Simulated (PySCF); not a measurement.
B(H)2(Cl)(OH2) (BClH₄O), SMILES BCl.O (of its parts, which are bonded in the computed structure), neutral, multiplicity 1. Coordinates come from a B3LYP-D3(BJ)/def2-TZVP optimisation.

TDA-LC-ωPBE/def2-SVPD (PySCF) puts the lowest singlet excitations at 7.05, 7.92, 8.37, 8.80, 8.84, 9.03 eV.

Q: What are the lowest excitation roots from PySCF with ADC(2)/aug-cc-pVDZ? (The exact figures need the calculation; the answer reports its results.)

A: 6.44, 7.03, 7.72, 7.74, 8.13, 8.31 eV. S1 differs by -0.62 eV (second minus first; roots are paired by order, and the bases may differ).
